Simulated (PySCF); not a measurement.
Job file and geometry (Å, from GFN2-xTB) of an NMR shielding run on `Fc1cnc(F)[n-]1`, [C$_{3}$HF$_{2}$N$_{2}$]-, GIAO PBE0/pcSseg-1 NMR shielding, non-relativistic, gas phase (PySCF 2.14.0, density-fitted response routines); density fitting, a coarse starting grid and PySCF grid level 2 are the driver's defaults:

```
{"job": {"kind": "nmr", "xc": "PBE0", "basis": "pcSseg-1"}, "charge": -1, "multiplicity": 1}
F     -1.907385    -1.362301     0.059234
C     -0.774657    -0.595128     0.023664
C     -0.697642     0.769969    -0.000250
N      0.628154     1.105379    -0.034246
C      1.213946    -0.075965    -0.028354
F      2.567467    -0.184636    -0.054346
N      0.452403    -1.161413     0.005299
H     -1.473228     1.513508     0.004433
```

**Question.** What does the program print?

**Answer.** 
```
coarse grid: 8176 points
cycle   1  E = -423.5131982826  dE =  1.336e+00  |g| = 7.123e-01  |ddm| = 2.816e+00
cycle   2  E = -423.4429069132  dE =  7.029e-02  |g| = 9.698e-01  |ddm| = 1.110e+00
cycle   3  E = -423.6072144857  dE = -1.643e-01  |g| = 1.060e-01  |ddm| = 6.026e-01
cycle   4  E = -423.6089102784  dE = -1.696e-03  |g| = 6.431e-02  |ddm| = 1.358e-01
cycle   5  E = -423.6097492056  dE = -8.389e-04  |g| = 1.758e-02  |ddm| = 5.621e-02
cycle   6  E = -423.6098143334  dE = -6.513e-05  |g| = 2.828e-03  |ddm| = 1.427e-02
cycle   7  E = -423.6098158215  dE = -1.488e-06  |g| = 1.109e-03  |ddm| = 2.642e-03
final grid: 84192 points
cycle   8  E = -423.6615653896  dE = -3.228e-05  |g| = 6.976e-03  |ddm| = 2.103e-02
cycle   9  E = -423.6615556691  dE =  9.721e-06  |g| = 1.049e-02  |ddm| = 1.296e-02
cycle  10  E = -423.6615751159  dE = -1.945e-05  |g| = 8.611e-04  |ddm| = 7.295e-03
cycle  11  E = -423.6615752453  dE = -1.294e-07  |g| = 3.404e-04  |ddm| = 9.411e-04
cycle  12  E = -423.6615752640  dE = -1.869e-08  |g| = 1.752e-04  |ddm| = 3.593e-04
cycle  13  E = -423.6615752703  dE = -6.356e-09  |g| = 2.428e-05  |ddm| = 1.387e-04
cycle  14  E = -423.6615752704  dE = -1.000e-10  |g| = 1.276e-05  |ddm| = 2.653e-05
converged SCF energy = -423.6615752704

GIAO shielding tensors (ppm)
atom      isotropic    diamagn.    paramagn.     s11        s22        s33       span
  0 F      336.130     475.156    -139.025    271.851    364.384    372.157    100.306
  1 C       25.540     251.363    -225.823    -23.741     47.764     52.596     76.336
  2 C       91.300     254.980    -163.680     48.394     94.871    130.636     82.242
  3 N       27.614     334.431    -306.817   -142.636     24.038    201.442    344.078
  4 C       26.791     251.115    -224.323    -41.000     46.164     75.210    116.210
  5 F      306.298     473.192    -166.894    214.016    310.093    394.786    180.770
  6 N       37.319     336.734    -299.415   -105.997     24.436    193.519    299.517
  7 H       26.201      32.546      -6.345     23.638     26.073     28.893      5.255
```

**Question.** Turn these shieldings into chemical shifts. Chemical shifts δ = σref − σ; CFCl3 for ¹⁹F (170.95 ppm); ¹³C (186.93 ppm) and ¹H (31.72 ppm) vs TMS; NH3 for ¹⁵N (267.73 ppm), all at this level.

**Answer.** Averaging equivalent atoms: F 5: -135.4; F 0: -165.2; C 1: 161.4; C 4: 160.1; C 2: 95.6; N 3: 240.1; N 6: 230.4; H 7: 5.52 ppm. Unscaled 19F shifts against computed CFCl3 carry errors that often reach 10 to 50 ppm. Experimental scales use liquid or dissolved standards, which lie at an offset from isolated NH3 (liquid NH3: subtract about 20 ppm). Unscaled 15N shifts of sp2 nitrogen come out 20 to 40 ppm too high even then.

Size and cost of the density-fitted run: 124 basis functions, 7.1 s wall time on 1 thread of an Arm Neoverse V2, shared host.
